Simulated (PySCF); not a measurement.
C$_{4}$H$_{10}$NO, charge +1, singlet, geometry from GFN2-xTB. Base run: PBE/STO-3G (PySCF).

Geometry (Å):
```xyz
16

C      1.8445    -0.1603    -0.8861
C      0.8161     0.2203     0.0931
O      0.8700     0.8311     1.0925
N     -0.6053    -0.3110    -0.3150
C     -1.5102     0.8397    -0.4987
C     -1.0950    -1.2208     0.7382
H      2.8105     0.2265    -0.5659
H      1.9137    -1.2447    -0.9778
H      1.6136     0.2447    -1.8719
H     -0.5339    -0.8268    -1.1981
H     -2.5142     0.4953    -0.7391
H     -1.5439     1.4196     0.4230
H     -1.1503     1.4775    -1.3043
H     -0.4335    -2.0804     0.8315
H     -1.1192    -0.6886     1.6885
H     -2.0984    -1.5683     0.4996
```
Charge +1, spin multiplicity 1.
All else is at PySCF's defaults.
Base energy -284.20326 Eh.

The base run was repeated with changes; each row names its change, and settings that it needs were set with it.

```tsv
change	ΔE vs base (eV)	<S^2>	SCF cycles	outcome
base	0.00	0.000	11	converged
charge = 0; multiplicity = 2; reference = restricted open-shell	-0.45	0.750	11	converged
charge = 1; multiplicity = 3; reference = restricted open-shell	4.84	2.000	11	converged
charge = 2; multiplicity = 4	?	?	17	converged
charge = 1; multiplicity = 5	16.79	6.002	15	converged
charge = 2; multiplicity = 2; reference = restricted open-shell	14.75	0.750	13	converged
charge = 1; multiplicity = 3	4.83	2.001	10	converged
charge = 3; multiplicity = 1	-	-	30	not converged
charge = 0; multiplicity = 2	-0.45	0.751	11	converged
charge = 2; multiplicity = 2	14.73	0.754	13	converged
reference = unrestricted	0.00	0.000	11	converged
charge = 1; multiplicity = 5; reference = restricted open-shell	-	-	50	not converged
```

Problem. What belongs in the gaps?

Solution. 
- charge = 2; multiplicity = 4, ΔE vs base (eV): 21.15
- charge = 2; multiplicity = 4, <S^2>: 3.752

Open shells are given as the SCF converged; they aren't shown to be the lowest states, and a large step between rows can be another state.

All states are at the same geometry, so the differences are vertical. Another spin state of an ion may lie lower. Anions depend strongly on diffuse functions, and one that lies above the neutral species isn't bound at this level. A row whose <S^2> is well above S(S+1) is a mixture of spin states.
